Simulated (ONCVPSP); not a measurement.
**Pseudopotentials across the periodic table**

Generated with ld1.x 7.5 (TM, RRKJ, ultrasoft, PAW), atompaw 4.2 or ONCVPSP 4.0.1. The cutoff is in Ry: for ld1.x and atompaw files where the sum of valence levels is converged to 10 mRy in a Bessel basis, for ONCV files where the hardest occupied wave has 1 mHa per electron of residual kinetic energy. The error is the largest all-electron minus pseudo excitation energy over each file’s own four to seven test configurations (ionisations up to +4, promotions, holes and added fractions of an electron), all of which were solved. The labels leave out finer settings (local radius, basis sizes, second energies), which also bear on the numbers. Spin-polarised tests are not counted. The rows are a selection from randomly drawn settings: files with unsolved tests, undetermined cutoffs or missed reference levels are left out.

A true bound ghost makes a file unfit for plane-wave use even where its test errors are small: the radial tests pick states by their node count and pass the ghost by.

```tsv
element	potential	cutoff (Ry)	largest error (meV)	bound ghosts
Ne	ONCV, LDA (Perdew-Wang 92), scalar-relativistic, rc 0.55/1.50/1.25 (spd), local smoothed, core correction yes, reference 2s2 2p6, qcut 12.2/10.2/7.1, projectors 2/2/2	141	+1396	d
Cr	ONCV, PBE, scalar-relativistic, rc 2.05/2.05/1.90 (spd), local smoothed, core correction yes, reference 3d5, qcut 2.9/4.8/10.1, projectors 2/2/2	64	-574	p
Kr	ONCV, LDA (Perdew-Wang 92), scalar-relativistic, rc 1.40/1.10/0.95/1.45 (spdf), local d, core correction no, reference 3p6 3d10 4s2 4p6, qcut 5.3/14.9/13.5/7.6, projectors 2/2/0/3	243	-23	s, f
Zr	ONCV, LDA (Perdew-Zunger), scalar-relativistic, rc 3.20/3.95/2.70 (spd), local smoothed, core correction yes, reference 4d2 5s1.75 5p0.25, qcut 2.2/1.9/6.2, projectors 2/3/2	23	-310	none
Ra	ONCV, PW91, fully relativistic, rc 3.10/3.30/3.00 (spd), local smoothed, core correction no, reference 6s2 6p6 7s1, qcut 3.8/4.6/2.9, projectors 2/2/2	9	+8.7	none
```

Question: Fill in the row for Rh: ONCV, PBEsol, scalar-relativistic, rc 1.75/1.80/1.30 (spd), local d, core correction no, reference 4s2 4p6 4d8 5s0.75, qcut 7.3/7.5/7.6, projectors 2/1/0.

Answer: cutoff 55 Ry, largest error -67 meV, bound ghosts: none.

Question: Fill in the row for Kr: ONCV, PBEsol, fully relativistic, rc 1.35/1.45/0.95 (spd), local smoothed, core correction no, reference 3d10 4s2 4p4, qcut 4.9/6.8/14.2, projectors 2/3/1.

Answer: cutoff 197 Ry, largest error +3.1 meV, bound ghosts: p3/2, p1/2.

Question: Fill in the row for Os: ONCV, PBEsol, scalar-relativistic, rc 1.45/1.60/2.45 (spd), local smoothed, core correction yes, reference 5s2 5p6 5d6 6s2, qcut 8.8/9.4/6.2, projectors 2/3/2.

Answer: cutoff 57 Ry, largest error -154 meV, bound ghosts: none.

Cost: 8 timed runs behind this needed 3.1 to 7.5 s of wall time each (median 4.1 s), on one thread (processor not recorded).
